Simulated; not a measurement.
**One reagent, a row of partners**

Four-centre ligand exchange: Si₂H₆O ([SiH3][O][SiH3]) meets different reagents, and the same bond of it breaks. Each row is one chosen step, not always the lowest open to these reactants.

Gas-phase electronic energies, without zero-point energy, by CCSD(T) at an estimated basis limit (MP2 extrapolated from triple and quadruple zeta, plus CCSD(T) − MP2 in triple zeta); the program, def2-TZVPP and QZVPP, frozen cores, on PBE0-D4/def2-TZVP structures. Extrapolation: Hartree–Fock as exp(−7.88 √X), correlation as X^−2.97. All energies, in kcal/mol, count from the separated reactants, without counterpoise correction; the start and end structures are the complexes reached by relaxing down from the saddle, and deeper ones may exist. Brackets give SMILES, or, where every atom is bracketed, only which atoms are joined. Steps whose reference was doubtful or whose search ended elsewhere are left out.

| reactants | products | broken | formed | start structure | saddle | end structure | saddle by PBE-D4/TZ |
| --- | --- | --- | --- | --- | --- | --- | --- |
| Si₂H₆O ([SiH3][O][SiH3]) + HCl | Si₂H₅ClO ([SiH3][O][SiH2][Cl]) + H₂ | Cl–H, H–Si | Cl–Si, H–H | -1.93 | ? | -22.77 | 22.96 |
| Si₂H₆O ([SiH3][O][SiH3]) + H₂O | Si₂H₆O₂ ([OH][SiH2][O][SiH3]) + H₂ | H–O, H–Si | H–H, O–Si | -2.74 | 36.18 | -22.68 | 26.88 |
| Si₂H₆O ([SiH3][O][SiH3]) + CH₅N ([CH3][NH2]) | CH₉NOSi₂ ([CH3][NH][SiH2][O][SiH3]) + H₂ | H–N, H–Si | H–H, N–Si | -6.59 | 35.19 | -13.10 | 25.72 |
| Si₂H₆O ([SiH3][O][SiH3]) + NH₃ | Si₂NH₇O ([NH2][SiH2][O][SiH3]) + H₂ | H–N, H–Si | H–H, N–Si | -4.23 | 39.86 | -12.40 | 29.73 |

Problem. What is the height of the saddle for Si₂H₆O ([SiH3][O][SiH3]) + HCl? (To be estimated.)

Solution. The calculation gives: 32.08 kcal/mol relative to the separated reactants, the lowest of the series; above its start structure the barrier is 32.08 − (-1.93) ≈ 34.00 kcal/mol.

Problem. How do the PBE-D4 saddles lie against the coupled-cluster estimate?

Solution. All lower, by 9.12 to 10.13 kcal/mol.

T1 diagnostic: at most 0.013.

For scale, one of the runs: CCSD(T)/def2-TZVPP, 331 basis functions, launched by `dft run in.yaml --threads 8 --pin off --events-out ev --progress --plain --max-ram 19148MiB`. The run took 6.3 min on 8 CPU threads of an Intel Xeon (shared host), with 14 GiB of host memory at its peak.
